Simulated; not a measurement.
[Co(en)(ox)2]2- (C6H8CoN2O8²⁻). The state is a quartet with charge -2. Geometry r2SCAN-D4/def2-SVP, basis def2-TZVP.

```json
{"run": "A", "HOMO (eV)": "2.73", "LUMO (eV)": "4.81"}
{"run": "B", "HOMO (eV)": "3.25", "LUMO (eV)": "4.31"}
{"run": "C", "HOMO (eV)": "0.86", "LUMO (eV)": "6.06"}
{"run": "D", "HOMO (eV)": "-0.60", "LUMO (eV)": "6.79"}
```

Single mean-field runs in def2-TZVP are fitted with def2-universal-jkfit. A multiply charged anion in the gas phase is held together partly by the finite basis.

HOMO and LUMO are taken over both spins.

The runs used CAM-B3LYP, PBE, PBE0, r2SCAN. Estimate which is which.

A r2SCAN (0 % exact exchange); B PBE (0 % exact exchange); C PBE0 (25 % exact exchange); D CAM-B3LYP (range-separated). Exact exchange lowers occupied and raises empty levels; among semilocal functionals meta-GGAs tend to open the gap a little, and such runs are hard to tell apart. The gap grows from 1.06 eV (PBE) to 7.39 eV (CAM-B3LYP). At r2SCAN-D4/def2-TZVP, PBE-D4/def2-TZVP, PBE0-D4/def2-TZVP the highest occupied level of the charge -2 quartet lies above zero (up to 3.25 eV). The electron is either unbound and held by the finite basis, or the level is raised by self-interaction error.

Cost: 4 timed runs behind this (inputs of 25 atoms) took 21 s to 2.4 min of wall time each, on 8 threads of Intel Xeon Platinum 8488C. Of these: PBE-D4/def2-TZVP single point, 21 s; r2SCAN-D4/def2-TZVP single point, 42 s; PBE0-D4/def2-TZVP single point, 90 s. This isn't a like-for-like benchmark. The hosts were shared with other jobs. The program was a development build.
